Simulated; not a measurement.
Np III, configuration [Rn] 5f(5/2: 4, 7/2: 0) 7p(1/2: 1, 3/2: 0) (not the ground configuration).

All-electron calculation, Dirac Kohn-Sham, BLYP, spin-unpolarised, spherical densities, finite nucleus; Fermi nuclear charge, rms radius 5.7436 fm. Program: a radial shooting solver on a logarithmic mesh with Libxc functionals.

Energy parts (hartree):
part                       energy
total                 -28860.5765
kinetic                35499.5287
electron-nucleus      -74565.9848
Hartree                10694.8483
exchange-correlation    -488.9688

Orbitals (lengths in bohr, moments of r in powers of bohr):
orbital,occ.,eigenvalue (hartree),<r>,<r^2>,<1/r>,small-component weight
1s1/2,2,-4364.346,0.01344,0.0002542,124.8,1.30e-01
2s1/2,2,-819.0040,0.05562,0.003737,31.65,3.08e-02
2p1/2,2,-790.9614,0.04494,0.002565,31.64,3.10e-02
2p3/2,4,-642.5094,0.05530,0.003729,23.08,2.61e-02
3s1/2,2,-207.9159,0.1448,0.02417,11.51,1.06e-02
3p1/2,2,-194.9546,0.1359,0.02167,11.42,1.06e-02
3p3/2,4,-160.6553,0.1545,0.02778,9.159,9.13e-03
3d3/2,4,-139.8659,0.1332,0.02081,9.063,9.02e-03
3d5/2,6,-132.9455,0.1387,0.02243,8.610,8.66e-03
4s1/2,2,-53.74669,0.3146,0.1119,4.935,3.86e-03
4p1/2,2,-47.84816,0.3126,0.1113,4.828,3.77e-03
4p3/2,4,-38.85649,0.3494,0.1386,4.049,3.21e-03
4d3/2,4,-29.39496,0.3456,0.1377,3.870,3.00e-03
4d5/2,6,-27.74621,0.3566,0.1463,3.711,2.86e-03
4f5/2,6,-15.30434,0.3448,0.1392,3.449,2.52e-03
4f7/2,8,-14.87067,0.3502,0.1434,3.389,2.47e-03
5s1/2,2,-12.45466,0.6537,0.4779,2.197,1.26e-03
5p1/2,2,-10.13868,0.6790,0.5178,2.087,1.16e-03
5p3/2,4,-7.98037,0.7583,0.6454,1.797,9.67e-04
5d3/2,4,-4.57304,0.8471,0.8151,1.574,7.71e-04
5d5/2,6,-4.25218,0.8752,0.8700,1.514,7.28e-04
6s1/2,2,-2.38721,1.438,2.307,0.9280,3.07e-04
6p1/2,2,-1.71025,1.600,2.873,0.8244,2.47e-04
6p3/2,4,-1.35144,1.828,3.749,0.7056,1.90e-04
5f5/2,4,-0.72949,1.357,2.251,0.9825,3.32e-04
5f7/2,0,-0.69337,1.395,2.384,0.9567,3.17e-04
7p1/2,1,-0.45590,3.991,17.73,0.3156,4.27e-05
7p3/2,0,-0.40160,4.439,21.90,0.2828,3.60e-05

The highest occupied level is 7p1/2 at -12.406 eV. The configuration is held as typed, so some empty levels lie below it. Summed over all electrons, <r^2> = 70.01 bohr^2, which gives a Langevin (diamagnetic) susceptibility term of -55.4 x 10^-6 cm^3/mol. The density falls to 0.001 e/bohr^3 at r = 4.62 bohr.

Run time: the run behind this needed 0.22 s of wall time on one thread (processor not recorded).
